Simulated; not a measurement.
Rf3+, configuration [Rn] 5f14 7s1. All-electron calculation, Dirac Kohn-Sham, BLYP, spin-unpolarised, spherical densities, finite nucleus; Fermi nuclear charge, rms radius 5.95 fm (estimated from 0.836 A^(1/3) + 0.57 fm). Program: a radial shooting solver on a logarithmic mesh with Libxc functionals.

Spin-orbit splittings of the eigenvalues, e(l+1/2) - e(l-1/2), with zeta = 2 splitting/(2l+1) and mean radii in bohr:

2p: occ. 6; splitting (eV) 7193; zeta (eV) 4795; <r> j=l-1/2 0.03662; <r> j=l+1/2 0.04863
3p: occ. 6; splitting (eV) 1709; zeta (eV) 1140; <r> j=l-1/2 0.1130; <r> j=l+1/2 0.1344
3d: occ. 10; splitting (eV) 317.6; zeta (eV) 127.0; <r> j=l-1/2 0.1150; <r> j=l+1/2 0.1211
4p: occ. 6; splitting (eV) 472.1; zeta (eV) 314.7; <r> j=l-1/2 0.2575; <r> j=l+1/2 0.2977
4d: occ. 10; splitting (eV) 81.68; zeta (eV) 32.67; <r> j=l-1/2 0.2904; <r> j=l+1/2 0.3016
4f: occ. 14; splitting (eV) 23.21; zeta (eV) 6.631; <r> j=l-1/2 0.2826; <r> j=l+1/2 0.2879
5p: occ. 6; splitting (eV) 126.6; zeta (eV) 84.43; <r> j=l-1/2 0.5389; <r> j=l+1/2 0.6223
5d: occ. 10; splitting (eV) 18.49; zeta (eV) 7.395; <r> j=l-1/2 0.6731; <r> j=l+1/2 0.7008
5f: occ. 14; splitting (eV) 3.004; zeta (eV) 0.8583; <r> j=l-1/2 0.9230; <r> j=l+1/2 0.9510
6p: occ. 6; splitting (eV) 20.92; zeta (eV) 13.94; <r> j=l-1/2 1.252; <r> j=l+1/2 1.507
6d: occ. 0; splitting (eV) 1.481; zeta (eV) 0.5923; <r> j=l-1/2 2.077; <r> j=l+1/2 2.183
7p: occ. 0; splitting (eV) 3.237; zeta (eV) 2.158; <r> j=l-1/2 3.120; <r> j=l+1/2 3.589

Time and hardware: the calculation behind this needed 0.29 s (wall time) on one thread of Arm Neoverse N1. The host was shared with other jobs.
